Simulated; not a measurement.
`F[SiH2]CC[SiH3]` + `[CH3][GeH]([Cl])[Cl]` → `[CH3][Ge]([SiH3])([Cl])[Cl]` + `CC[SiH2]F` at 298.15 K and 1 bar (formal exchange of groups at the Si–C bond).

Gas-phase electronic energies from the program, PBE0-D4/def2-TZVP geometries. CCSD(T)/CBS is the MP2 limit (def2-TZVPP, def2-QZVPP) plus CCSD(T) − MP2 in def2-TZVPP, frozen cores. This one scheme is used for every species. For Ge outer-core shells are correlated without core-valence functions, which leaves a few kJ/mol of doubt a bond. Scalar relativity is left out up to krypton. Each species was taken in one conformer, which may not be the lowest.

```
                      species  CCSD(T)/CBS energy (Eh)  H − E (kJ/mol)  S (J/(mol·K))
            `F[SiH2]CC[SiH3]`               -759.53495           287.0          376.0
       `[CH3][GeH]([Cl])[Cl]`              -3036.22487           144.4          346.1
`[CH3][Ge]([SiH3])([Cl])[Cl]`              -3326.51325           196.8          409.6
                  `CC[SiH2]F`               -469.26003           242.1          319.4
```

H − E and S are ideal-gas, rigid-rotor, harmonic terms from PBE0-D4/def2-TZVP, for one conformer and one mirror image of each species. 1 Eh = 2625.50 kJ/mol, R = 8.31446 J/(mol·K).

**Question.** By hand: ΔE, ΔH, ΔS and ΔG.

**Answer.** ΔE = (-3326.51325) + (-469.26003) − (-759.53495) − (-3036.22487) = -0.01346 Eh = -35.3 kJ/mol. Δ(H − E) = 196.8 + 242.1 − 287.0 − 144.4 = 7.5, so ΔH = -27.8 kJ/mol. ΔS = 409.6 + 319.4 − 376.0 − 346.1 = 6.9 J/(mol·K). ΔG = -27.8 − 298.15 × (6.9)/1000 = -29.9 kJ/mol.

**Question.** By hand: the equilibrium constant, and the temperature at which ΔG would vanish if ΔH and ΔS stayed fixed.

**Answer.** log₁₀ K = −ΔG/(RT ln 10) = 5.2. ΔH and −TΔS have one sign here, so there is no such temperature.

The number of gas molecules stays the same, so ΔS is small and ΔH decides. A doubt of 5 kJ/mol in ΔE shifts log₁₀ K by 0.9 here. Other conformers and mirror images would add mixing entropy, several J/(mol·K) or more a flexible species. Modes under 60 cm⁻¹, often nearly free rotors, make the harmonic entropy too high. These are equilibria of isolated gas molecules and say nothing of rates. Largest T1 diagnostic: 0.011 (customary marks: 0.02 for closed shells, 0.045 for open ones).

ΔS is within the doubt of such terms, so its sign, and with it that verdict, could turn.

Wall times of runs on species here (8 to 14 atoms): PBE0-D4/def2-TZVPP single point (4 runs), 1.1 to 5.5 s each on 2 to 4 threads, plus one NVIDIA H100 GPU for one of the runs; PBE0-D4/def2-TZVP relaxation (4 runs), 5.5 to 22 s each on 2 to 4 threads, plus one NVIDIA H100 GPU for 2 of the runs; CCSD(T)/def2-TZVPP single point (4 runs), 7.5 s to 2.9 min each on 2 to 4 threads, plus one NVIDIA H100 GPU for 2 of the runs; PBE0-D4/def2-TZVP vibrational analysis (4 runs), 40 s to 1.7 min each on 2 to 4 threads, plus one NVIDIA H100 GPU for 2 of the runs. They ran on AMD EPYC 7R13 or AMD EPYC 9R45. The hosts and some GPUs were shared with other jobs. The program was a development build.
